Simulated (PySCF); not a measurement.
# Rf⁹¹⁺: ionisation energy

Rf⁹¹⁺ [Ne] 3s2 3p1 (2P) → Rf⁹²⁺ [Ne] 3s2 (1S), as a difference of total energies. Computed with PySCF 2.14 in an uncontracted even-tempered set (16 s from 36 bohr⁻², ratio 2.5; 13 p from 47 bohr⁻², ratio 2.5; 4 d from 180 bohr⁻², ratio 2.7; 4 f from 260 bohr⁻², ratio 2.7), with the spin-free X2C one-electron Hamiltonian (Gaussian nucleus). Correlated levels: outer shells: 1s2 frozen; virtual orbitals above 40 to 60 times the deepest correlated orbital energy dropped. The calculations carry no spin-orbit coupling.

```
                method  ionisation energy (eV)
                   UHF                 14539.7
    MP2 (outer shells)                 14540.6
SCS-MP2 (outer shells)                 14540.5
   CCSD (outer shells)                 14540.6
CCSD(T) (outer shells)                 14540.6
```

A first-order spin-orbit estimate (lowest level to lowest level, LS coupling) adds 1126.3 eV.

Breit and QED terms and the two-electron picture change are absent.

First order in ζ underestimates the shift of j = l − 1/2 levels at high Z.

For comparison: 16000 ± 300 eV (theoretical estimate listed by NIST; NIST Atomic Spectra Database, ionization energies).
